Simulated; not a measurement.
A set of 12 reactions (group exchange), with CCSD(T)/CBS values in kJ/mol:

| reaction | ΔE |
| --- | --- |
| `CCC1C=CCC1` + `[SiH3]NC=S` → `C[SiH2]NC=S` + `CC1C=CCC1` | -55.5 |
| `CNB(Cl)Cl` + `N=CC[SiH3]` → `CC(=N)C[SiH3]` + `NB(Cl)Cl` | -54.4 |
| `BC(=N)CS` + CH₄ → `BC(C)=N` + CH₃SH | 21.4 |
| `C[N]([SiH3])[GeH3]` + `N[SiH2]S` → `N[SiH]([SiH3])S` + `C[NH][GeH3]` | 57.3 |
| `C=NCS` + `F[SiH](F)F` → `F[Si](F)(F)CS` + `C=N` | -47.8 |
| `[NH2][SnH2][Cl]` + `C=C(F)Br` → `[NH2][SnH2][Br]` + `C=C(F)Cl` | -6.1 |
| `CO[CH2][AlH2]` + `CCCCSC` → `CSC[CH2][AlH2]` + `CCCOC` | -63.5 |
| `C[SiH2]CF` + `O[SiH2][AsH2]` → `C[SiH2][SiH2][AsH2]` + `OCF` | 104.5 |
| `CC(O)Cl` + `BS` → `CC(Cl)BS` + H₂O | -64.8 |
| `O[B](F)[GeH2][SiH3]` + `CO[SiH](Cl)Cl` → `CO[Si]([SiH3])(Cl)Cl` + `O[B](F)[GeH3]` | 23.3 |
| `[SiH3][SiH2][SiH2][GeH3]` + SiH₄ → `[SiH3][SiH2][SiH2][SiH3]` + GeH₄ | 17.0 |
| `[NH2][Nb]([NH2])(=[O])[F]` + `CC(C)N` → `[NH2][Nb]([NH2])([NH2])=[O]` + `CC(C)F` | 93.0 |

Gas-phase electronic energies from the program, PBE0-D4/def2-TZVP geometries. CCSD(T)/CBS is the MP2 limit (def2-TZVPP, def2-QZVPP) plus CCSD(T) − MP2 in def2-TZVPP, frozen cores. This one scheme is used for every species. Functionals use def2-TZVPP. B3LYP here is the variant with VWN-RPA as its local correlation; programs differ in this. Elements past krypton have def2 core potentials. For As, Br, Ge, Nb, Sn outer-core shells are correlated without core-valence functions, which leaves a few kJ/mol of doubt a bond. Scalar relativity is left out up to krypton. One conformer a species, not always the lowest. Close contacts that the SMILES don't draw, and that count in the energies: S···B 2.14 Å in `BC(=N)CS`; Al···S 2.49 Å in `CSC[CH2][AlH2]`.

Task: Give the mean, mean absolute and largest difference (level minus CCSD(T)/CBS, kJ/mol) for: PBE-D4, r2SCAN-D4, B3LYP-D4, ωB97X-V, ωB97M-V, B2PLYP, PBE, r2SCAN, PBE0, HF/def2-TZVPP, MP2/def2-TZVPP, CCSD/def2-TZVPP, HF/def2-QZVPP, MP2/def2-QZVPP. (An estimate is asked.)

Result: Computed: 
| level | mean | mean absolute | largest |
| --- | --- | --- | --- |
| PBE-D4 | -3.0 | 8.6 | -25.5 |
| r2SCAN-D4 | -1.2 | 5.2 | 12.1 |
| B3LYP-D4 | -0.1 | 3.7 | 10.5 |
| ωB97X-V | 0.1 | 3.2 | 14.4 |
| ωB97M-V | 0.7 | 2.4 | 9.7 |
| B2PLYP | 2.1 | 3.3 | 13.1 |
| PBE | -1.8 | 8.2 | -24.0 |
| r2SCAN | -0.9 | 5.0 | 14.1 |
| PBE0 | -2.0 | 6.0 | -17.8 |
| HF/def2-TZVPP | 2.1 | 10.8 | -44.3 |
| MP2/def2-TZVPP | 2.6 | 4.1 | 9.8 |
| CCSD/def2-TZVPP | 1.0 | 2.6 | -7.0 |
| HF/def2-QZVPP | 2.4 | 11.3 | -45.3 |
| MP2/def2-QZVPP | 2.3 | 4.4 | 9.5 |

The largest T1 diagnostic in the set is 0.022, for `[NH2][Nb]([NH2])(=[O])[F]` (customary mark 0.02).

CCSD(T)/CBS is a level of theory with its own doubt, and the functionals carry their triple-zeta basis error, so these figures describe this set and don't rank the functionals.

Wall-clock times of runs on species here (3 to 19 atoms): PBE-D4/def2-TZVPP single point (48 runs), 0.25 to 18 s each on 2 to 8 threads, plus one NVIDIA H100 GPU for 3 of the runs; B97M-V/def2-TZVPP single point (39 runs), 0.55 to 44 s each on 2 to 8 threads, plus one NVIDIA H100 GPU for 3 of the runs; CCSD(T)/def2-QZVPP single point (9 runs), 1.4 to 33 s each on 2 to 4 threads, plus one NVIDIA H100 GPU for 2 of the runs; PBE0-D4/def2-TZVP vibrational analysis (35 runs), 0.8 s to 9.5 min each on 2 to 8 threads, plus one NVIDIA H100 GPU for one of the runs. They ran on various AMD EPYC, Arm Neoverse and Intel Xeon processors (where recorded). Some hosts and some GPUs were shared, so the times are rough. The program was a development build.
